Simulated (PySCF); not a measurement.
F4S, charge +1, doublet, geometry from GFN2-xTB (a state made from the parent by changing its charge; the spin is typed, not shown lowest); PySCF with M062X/cc-pVDZ, IEF-PCM(toluene).

Here is a job for PySCF.
```python
from pyscf import gto, scf, dft, solvent

mol = gto.Mole()
mol.atom = '''
    F    -0.163976    1.404868   -0.234670
    S    -0.170596   -0.136410    0.169863
    F    -1.305346   -0.571063   -0.972058
    F     0.701655    0.088347    1.573154
    F     1.070949   -0.679645   -0.668404
'''
mol.basis = 'cc-pvdz'
mol.charge = 1
mol.spin = 1
mol.verbose = 4
mol.build()

mf = dft.UKS(mol)
mf.xc = 'm062x'
mf = mf.PCM()
mf.with_solvent.method = 'IEF-PCM'
mf.with_solvent.eps = 2.3741
mf.with_solvent.vdw_scale = 1.0
mf.kernel()
mf.analyze()
```

It wrote (shortened):

```
PySCF version 2.14.0

[INPUT] verbose = 4
[INPUT] num. atoms = 5
[INPUT] num. electrons = 51
[INPUT] charge = 1
[INPUT] spin (= nelec alpha-beta = 2S) = 1
[INPUT] symmetry False subgroup None
[INPUT] Mole.unit = angstrom
[INPUT] Symbol           X                Y                Z      unit          X                Y                Z       unit  Magmom
[...]
nuclear repulsion = 288.905905499337
number of shells = 25
number of NR pGTOs = 145
number of NR cGTOs = 74
basis = cc-pvdz
ecp = {}

******** <class 'pyscf.solvent._attach_solvent.PCMUKS'> ********
method = PCMUKS
initial guess = minao
damping factor = 0
level_shift factor = 0
DIIS = <class 'pyscf.scf.diis.CDIIS'>
diis_start_cycle = 1
diis_space = 8
diis_damp = 0
SCF conv_tol = 1e-09
SCF conv_tol_grad = None
SCF max_cycles = 50
direct_scf = True
direct_scf_tol = 1e-13
number electrons alpha = 26  beta = 25
XC library pyscf.dft.libxc version 7.1.2
    S. Lehtola, C. Steigemann, M. J. T. Oliveira, and M. A. L. Marques,  SoftwareX 7, 1–5 (2018)
XC functionals = m062x
    Y. Zhao and D. G. Truhlar,  Theor. Chem. Acc. 120, 215 (2008)
    Y. Zhao and D. G. Truhlar,  Theor. Chem. Acc. 120, 215 (2008)
radial grids:
    Treutler-Ahlrichs [JCP 102, 346 (1995); DOI:10.1063/1.469408] (M4) radial grids

becke partition: Becke, JCP 88, 2547 (1988); DOI:10.1063/1.454033
pruning grids: <function nwchem_prune>
grids dens level: 3
symmetrized grids: False
atomic radii adjust function: <function treutler_atomic_radii_adjust>
small_rho_cutoff = 0
******** <class 'pyscf.solvent.pcm.PCM'> (In testing) ********

WARN: PCM is an experimental feature. It is still in testing.
Features and APIs may be changed in the future.

lebedev_order = 29 (302 grids per sphere)
eps = 2.3741
frozen = False
Set gradient conv threshold to 3.16228e-05
tot grids = 75928
PCM E_diel = -0.000690032125803616
Solvent Energy = -0.000690032125803616
init E= -798.017634880156

PCM E_diel = -0.110797718303455
Solvent Energy = -0.110797718303455
cycle= 1 E= -796.665261464659  delta_E= 1.35  |g|= 0.788  |ddm|= 1.67
PCM E_diel = -0.066058307777199
Solvent Energy = -0.066058307777199
cycle= 2 E= -796.508982968399  delta_E= 0.156  |g|=  1.1  |ddm|=  1.3
PCM E_diel = -0.0815222858002794
Solvent Energy = -0.0815222858002794
cycle= 3 E= -796.953355003575  delta_E= -0.444  |g|= 0.0792  |ddm|= 0.668
PCM E_diel = -0.0816682453109319
Solvent Energy = -0.0816682453109319
cycle= 4 E= -796.955717504813  delta_E= -0.00236  |g|= 0.0363  |ddm|= 0.0723
PCM E_diel = -0.0815998762261643
Solvent Energy = -0.0815998762261643
cycle= 5 E= -796.956257071685  delta_E= -0.00054  |g|= 0.0176  |ddm|= 0.0314
PCM E_diel = -0.081517486593154
Solvent Energy = -0.081517486593154
cycle= 6 E= -796.956453775661  delta_E= -0.000197  |g|= 0.00538  |ddm|= 0.0179
PCM E_diel = -0.0814790008128875
Solvent Energy = -0.0814790008128875
cycle= 7 E= -796.956500821699  delta_E= -4.7e-05  |g|= 0.00105  |ddm|= 0.0136
PCM E_diel = -0.081472254627726
Solvent Energy = -0.081472254627726
cycle= 8 E= -796.956503353775  delta_E= -2.53e-06  |g|= 0.000288  |ddm|= 0.0033
PCM E_diel = -0.0814727423175504
Solvent Energy = -0.0814727423175504
cycle= 9 E= -796.956503530337  delta_E= -1.77e-07  |g|= 5.98e-05  |ddm|= 0.000994
PCM E_diel = -0.0814721475411274
Solvent Energy = -0.0814721475411274
cycle= 10 E= -796.956503534697  delta_E= -4.36e-09  |g|= 3.5e-05  |ddm|= 0.000144
PCM E_diel = -0.0814719250596022
Solvent Energy = -0.0814719250596022
cycle= 11 E= -796.956503535137  delta_E= -4.4e-10  |g|= 2.15e-05  |ddm|= 3.52e-05
PCM E_diel = -0.0814724609199634
Solvent Energy = -0.0814724609199634
Extra cycle  E= -796.956503535119  delta_E= 1.82e-11  |g|= 2.83e-05  |ddm|= 3.06e-05
converged SCF energy = -796.956503535119  <S^2> = 0.761229  2S+1 = 2.0111977
**** SCF Summaries ****
Total Energy =                        -796.956503535118600
Nuclear Repulsion Energy =             288.905905499337223
One-electron Energy =                -1663.947907561551347
Two-electron Energy =                  578.166970988015464
Two-electron Coulomb Energy =          645.094634148607156
DFT Exchange-Correlation Energy =      -66.927663160591720
**** MO energy ****
                             alpha | beta                alpha | beta
[...]
To work with the spin densities directly, `use mulliken_meta_spin()` only printing them here.

 ** Mulliken spin pop alpha/beta on meta-lowdin orthogonal AOs **
 ** Mulliken Spin Density (per AO)  **
spin_pop of  0 F 1s       -0.00000
spin_pop of  0 F 2s       -0.00003
spin_pop of  0 F 3s        0.00012
spin_pop of  0 F 2px       0.00722
spin_pop of  0 F 2py       0.00489
spin_pop of  0 F 2pz       0.00779
spin_pop of  0 F 3px       0.00007
spin_pop of  0 F 3py      -0.00001
spin_pop of  0 F 3pz      -0.00002
spin_pop of  0 F 3dxy     -0.00001
spin_pop of  0 F 3dyz     -0.00001
spin_pop of  0 F 3dz^2    -0.00000
spin_pop of  0 F 3dxz      0.00000
spin_pop of  0 F 3dx2-y2   -0.00001
spin_pop of  1 S 1s        0.00000
spin_pop of  1 S 2s        0.00002
spin_pop of  1 S 3s        0.18341
spin_pop of  1 S 4s        0.00092
spin_pop of  1 S 2px       0.00000
spin_pop of  1 S 2py       0.00000
spin_pop of  1 S 2pz       0.00000
spin_pop of  1 S 3px       0.06010
spin_pop of  1 S 3py       0.04853
spin_pop of  1 S 3pz       0.04819
spin_pop of  1 S 4px       0.00161
spin_pop of  1 S 4py       0.00168
spin_pop of  1 S 4pz       0.00104
spin_pop of  1 S 3dxy     -0.00074
spin_pop of  1 S 3dyz      0.00087
spin_pop of  1 S 3dz^2    -0.00076
spin_pop of  1 S 3dxz      0.00620
spin_pop of  1 S 3dx2-y2   -0.00004
spin_pop of  2 F 1s       -0.00000
spin_pop of  2 F 2s       -0.00003
spin_pop of  2 F 3s        0.00043
spin_pop of  2 F 2px       0.03657
spin_pop of  2 F 2py      -0.00110
spin_pop of  2 F 2pz       0.26812
spin_pop of  2 F 3px       0.00003
spin_pop of  2 F 3py       0.00002
spin_pop of  2 F 3pz       0.00034
spin_pop of  2 F 3dxy      0.00001
spin_pop of  2 F 3dyz      0.00003
spin_pop of  2 F 3dz^2    -0.00003
spin_pop of  2 F 3dxz      0.00009
spin_pop of  2 F 3dx2-y2    0.00002
spin_pop of  3 F 1s       -0.00000
spin_pop of  3 F 2s       -0.00004
spin_pop of  3 F 3s        0.00043
spin_pop of  3 F 2px       0.18775
spin_pop of  3 F 2py       0.03862
spin_pop of  3 F 2pz       0.07722
spin_pop of  3 F 3px       0.00025
spin_pop of  3 F 3py       0.00007
spin_pop of  3 F 3pz       0.00007
spin_pop of  3 F 3dxy      0.00000
spin_pop of  3 F 3dyz     -0.00001
spin_pop of  3 F 3dz^2     0.00007
spin_pop of  3 F 3dxz      0.00006
spin_pop of  3 F 3dx2-y2    0.00000
spin_pop of  4 F 1s       -0.00000
spin_pop of  4 F 2s       -0.00003
spin_pop of  4 F 3s        0.00012
spin_pop of  4 F 2px       0.00895
spin_pop of  4 F 2py       0.00255
spin_pop of  4 F 2pz       0.00840
spin_pop of  4 F 3px      -0.00004
spin_pop of  4 F 3py       0.00014
spin_pop of  4 F 3pz      -0.00006
spin_pop of  4 F 3dxy     -0.00001
spin_pop of  4 F 3dyz     -0.00000
spin_pop of  4 F 3dz^2     0.00000
spin_pop of  4 F 3dxz     -0.00002
spin_pop of  4 F 3dx2-y2   -0.00000
 ** Mulliken Spin Density (per atom)  **
spin density of  0 F =      0.01999
spin density of  1 S =      0.35103
spin density of  2 F =      0.30450
spin density of  3 F =      0.30449
spin density of  4 F =      0.01999
 ** Mulliken pop alpha/beta on meta-lowdin orthogonal AOs **
 ** Mulliken pop       alpha | beta **
In total            26.00000 | 25.00000
 ** Mulliken atomic charges   ( Nelec_alpha | Nelec_beta ) **
charge of  0F =     -0.24117  (     4.63058      4.61059 )
charge of  1S =      1.93395  (     7.20854      6.85751 )
charge of  2F =     -0.22589  (     4.76519      4.46070 )
charge of  3F =     -0.22577  (     4.76513      4.46064 )
charge of  4F =     -0.24112  (     4.63055      4.61056 )

WARN: System has nonzero charge 1; the dipole moment is origin-dependent.
Location of origin: [0. 0. 0.]

Dipole moment(X, Y, Z, Debye): -1.00383, -0.80157,  0.99964
```
